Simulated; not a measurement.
H₃Si₂, charge +1, singlet, geometry from GFN2-xTB (a state made from the parent by changing its charge); MP2/6-311G**.

Here is a job for the program.
Input:
```yaml
crystal:
  periodic: [false, false, false]
  atoms:
    - {symbol: Si, position_ang: [1.07050574, -0.62452841, 0.04133727]}
    - {symbol: Si, position_ang: [-0.94568308, 0.49751882, -0.02880908]}
    - {symbol: H, position_ang: [2.02584760, 0.51745803, -0.11524865]}
    - {symbol: H, position_ang: [-1.73768766, 1.74724446, -0.12454343]}
    - {symbol: H, position_ang: [-2.03567727, -0.48656811, 0.06439735]}
basis:
  gaussian:
    orbitals: 6-311G__.json
total_charge: 1
magnetization: {spin_polarized: false}
correlation: {method: mp2}
```
The basis file holds 6-311G** in the JSON format of the Basis Set Exchange.

It wrote (shortened):

```
Functional definition: HF
552 factors; integrals over basis functions are off by at most 8.6e-4 eV
mean field evaluation 1: about -15761.2092 eV, gradient 1.0e1 eV
mean field evaluation 2: about -15761.2091 eV, gradient 1.0e1 eV
mean field evaluation 4: about -15761.7794 eV, gradient 5.5e-1 eV
mean field evaluation 8: about -15761.7819 eV, gradient 8.3e-4 eV
mean field -15761.78193460 eV, -579.2348023769 hartree, gradient 1.6e-6 eV, S^2 0.000000; 1 other end points of the search recorded, 0 dependent functions left out; unrestricted orbitals would lower it
mean field evaluation 16: about -15761.8230 eV, gradient 8.1e0 eV
10 core orbitals not correlated
reference -15761.78193460 eV, -579.2348023769 hartree; 5, 5 occupied and 57, 57 virtual orbitals, 552 factors
second order -4.24657911 eV of doubles, -0.00000000 eV of singles
Total energy: -15766.02851371 eV, -579.3908612809 hartree
```
